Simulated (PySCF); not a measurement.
C₃H₇NSi, SMILES CC1=NC[SiH2]1. Atoms are numbered in the order given.

```xyz
12

C     -0.2318     2.1940     0.0000
C      0.0403     0.7272     0.0000
N      1.2286     0.2196     0.0000
C      1.0161    -1.2589     0.0000
Si    -0.8724    -0.9387     0.0000
H      0.7152     2.7552     0.0000
H     -0.8240     2.4802    -0.8854
H     -0.8240     2.4802     0.8854
H      1.4684    -1.7278     0.8892
H      1.4684    -1.7278    -0.8892
H     -1.6690    -1.3144     1.2084
H     -1.6690    -1.3144    -1.2084
```
Charge 0, spin multiplicity 1.

Coordinates come from a B3LYP-D3(BJ)/def2-SVP optimisation. This is a generated structure with no PubChem entry under its InChIKey; it may be hypothetical.

Computed with HF/def2-TZVP (PySCF).

ESP charges are fitted to the potential on shells at 1.4 to 2.0 van der Waals radii. Atomic charges (e):

```tsv
atom	meta-Löwdin	Löwdin	Mulliken	ESP fit	IAO
C1	-0.29	-0.27	-0.36	-0.61	-0.38
C2	-0.06	-0.33	-0.03	0.52	-0.09
N3	-0.29	0.08	-0.26	-0.57	-0.32
C4	-0.31	-0.36	-0.24	0.02	-0.40
Si5	0.70	0.40	0.40	0.18	0.87
H6	0.11	0.12	0.13	0.17	0.14
H7	0.10	0.12	0.12	0.15	0.13
H8	0.10	0.12	0.12	0.15	0.13
H9	0.10	0.11	0.11	0.06	0.13
H10	0.10	0.11	0.11	0.06	0.13
H11	-0.13	-0.05	-0.04	-0.07	-0.17
H12	-0.13	-0.05	-0.04	-0.07	-0.17
```

Computed Mayer and Wiberg (Löwdin basis) orders of the bonds:
```csv
bond,Mayer,Wiberg
C1–C2,0.93,1.31
C2–N3,1.89,2.14
N3–C4,0.90,1.25
C2–Si5,0.95,1.01
C4–Si5,0.96,1.08
C1–H6,0.99,0.90
C1–H7,0.98,0.90
C1–H8,0.98,0.90
C4–H9,0.96,0.90
C4–H10,0.96,0.90
Si5–H11,0.97,0.95
Si5–H12,0.97,0.95
```
